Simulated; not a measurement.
`C[SiH2][AlH][OH]` → `[OH][AlH2]` + `C[SiH]`  (silylene formation by 1,1-elimination)

Program: an electronic-structure code. Geometries: PBE0-D4/def2-TZVP. ΔE: electronic, gas phase. CCSD(T)/CBS is the MP2 limit (def2-TZVPP, def2-QZVPP) plus CCSD(T) − MP2 in def2-TZVPP, frozen cores. This one scheme is used for every species. Functionals use def2-TZVPP. B3LYP here is the variant with VWN-RPA as its local correlation; programs differ in this. One conformer a species, not always the lowest.

`C[SiH2][AlH][OH]`:

```xyz
11

C     0.222    1.276   -1.277
Si   -0.225   -0.520   -0.941
Al   -0.140   -1.122    1.432
O     0.220    0.161    2.492
H     1.237    1.490   -0.938
H    -0.454    1.947   -0.742
H     0.159    1.502   -2.344
H    -1.596   -0.802   -1.467
H     0.689   -1.418   -1.712
H    -0.389   -2.566    2.055
H     0.277    0.053    3.441
```

`[OH][AlH2]`:

Z-matrix (Å, degrees):
```
Al
O 1 1.696
H 1 1.585 2 119.7
H 1 1.577 2 116.0 3 -180.0
H 2 0.956 1 123.4 3 -0.0
```

`C[SiH]`:

```xyz
6

C     0.246    0.367    0.291
Si   -1.260   -0.747    0.018
H     1.153   -0.247    0.355
H     0.175    0.991    1.183
H     0.389    1.011   -0.586
H    -0.703   -1.376   -1.262
```

Is it downhill or uphill in electronic energy at CCSD(T)/CBS, and by how much? (An estimate is asked.)

The calculation gave: Uphill: ΔE = +56.2 kcal/mol.

What do these levels give: B97M-V, B3LYP-D4, r2SCAN0-D4, ωB97X-V, BLYP, PBE0, MP2/def2-SVP, CCSD(T)/def2-SVP, HF/def2-TZVPP, SCS-MP2/def2-TZVPP, CCSD/def2-TZVPP, MP2/def2-QZVPP? (Estimate.)

The calculation gave: B97M-V 53.8, B3LYP-D4 55.0, r2SCAN0-D4 61.4, ωB97X-V 58.6, BLYP 49.5, PBE0 59.2, MP2/def2-SVP 56.3, CCSD(T)/def2-SVP 53.2, HF/def2-TZVPP 50.8, SCS-MP2/def2-TZVPP 55.1, CCSD/def2-TZVPP 54.1, MP2/def2-QZVPP 58.3 kcal/mol.

Largest T1 diagnostic among the species: 0.012.

From PBE to PBE0 (25 % exact exchange), in def2-TZVPP and without D4, ΔE moves by +1.8 kcal/mol. The D4 term adds +2.6 kcal/mol with B3LYP and +1.5 kcal/mol with PBE0; it sums over pairs of atoms, weighted by their polarisabilities, and B3LYP, whose exchange is more repulsive, gets the larger term. Leaving LDA and LC-ωPBE aside and taking each functional with its dispersion term where it has one, the values, not all of them listed here, spread over 8.8 kcal/mol, from BLYP-D4 to r2SCAN0-D4. LDA lies +6.6 kcal/mol from PBE without D4.

Wall times of runs on species here (5 to 11 atoms): CCSD(T)/def2-SVP single point (3 runs), 0.5 to 3.5 s each; BLYP-D4/def2-TZVPP single point (3 runs), 0.55 to 2.2 s each; r2SCAN0-D4/def2-TZVPP single point (3 runs), 1.4 to 4.6 s each; B97M-V/def2-TZVPP single point (3 runs), 1.9 to 8.5 s each; MP2/def2-QZVPP single point, 22 s; CCSD(T)/def2-QZVPP single point (2 runs), 30 s to 3.9 min each. They ran on 2 threads of Intel Xeon Platinum 8488C (where recorded). Some hosts were shared, so the times are rough. The program was a development build.
